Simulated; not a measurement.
Energy difference R1 → P1 + P2, each structure at its B3LYP-D3(BJ)/def2-SVP stationary point, reached from a drawn start (curvature not checked).
R1, C6H18OSi2 (SMILES C[Si](C)(C)O[Si](C)(C)C) (charge 0, multiplicity 1, Z-matrix in Å and degrees):
```
O
Si 1 1.6701
Si 1 1.6701 2 142.34
C 3 1.8759 1 107.36 2 -162.79
H 4 1.1020 3 110.72 1 -59.05
H 4 1.1020 5 107.80 3 -121.39
H 4 1.1025 5 108.02 6 -116.54
C 2 1.8759 1 107.36 3 -162.79
H 8 1.1020 2 110.72 1 -59.05
H 8 1.1020 9 107.80 2 -121.39
H 8 1.1025 9 108.02 10 -116.54
C 2 1.8811 1 108.90 3 77.34
H 12 1.1021 2 110.98 1 -61.80
H 12 1.1022 13 107.82 2 -121.44
H 12 1.1027 13 107.88 14 -116.32
C 3 1.8811 1 108.90 2 77.34
H 16 1.1021 3 110.98 1 -61.80
H 16 1.1022 17 107.82 3 -121.44
H 16 1.1027 17 107.88 18 -116.32
C 3 1.8835 1 109.13 2 -42.77
H 20 1.1022 3 110.91 1 -58.07
H 20 1.1026 21 107.90 3 122.19
H 20 1.1026 21 107.82 22 115.99
C 2 1.8835 1 109.13 3 -42.77
H 24 1.1022 2 110.91 1 -58.07
H 24 1.1026 25 107.90 2 122.19
H 24 1.1026 25 107.82 26 115.99
```
P1: C6H17OSi2 (SMILES [CH2][Si](C)(C)O[Si](C)(C)C), charge 0, multiplicity 2.
P2: H atom, charge 0, multiplicity 2.

P less R. No zero-point or thermal terms; singlets are restricted closed shells; open shells are unrestricted. One arrangement of each flexible species, with no search for the lowest.

Correlated levels freeze the cores. CBS(a, b) extrapolates the correlation energy as X⁻³ and adds the Hartree–Fock energy of set b.

Run with an electronic-structure code (Gaussian basis) for Hartree–Fock, density functionals and correlated methods. No computed number here is a measurement.

PBE/def2-TZVPP gives 4.575 eV for the reaction energy.

**Question.** How do the other levels lie against it? Give each less PBE: r2SCAN/def2-TZVPP, PBE0/def2-TZVPP, wB97M-V/def2-TZVPP, MP2/CBS(cc-pV(T+d)Z, cc-pV(Q+d)Z), MP2/CBS(cc-pV(T+d)Z, cc-pV(Q+d)Z) + ΔCCSD(T)/cc-pV(D+d)Z.

**Answer.** r2SCAN/def2-TZVPP -0.067; PBE0/def2-TZVPP -0.014; wB97M-V/def2-TZVPP 0.153; MP2/CBS(cc-pV(T+d)Z, cc-pV(Q+d)Z) 0.163; MP2/CBS(cc-pV(T+d)Z, cc-pV(Q+d)Z) + ΔCCSD(T)/cc-pV(D+d)Z 0.180 eV. 3 of 5 lie above PBE; the widest gap is to MP2/CBS(cc-pV(T+d)Z, cc-pV(Q+d)Z) + ΔCCSD(T)/cc-pV(D+d)Z.

The program is a first-principles code.
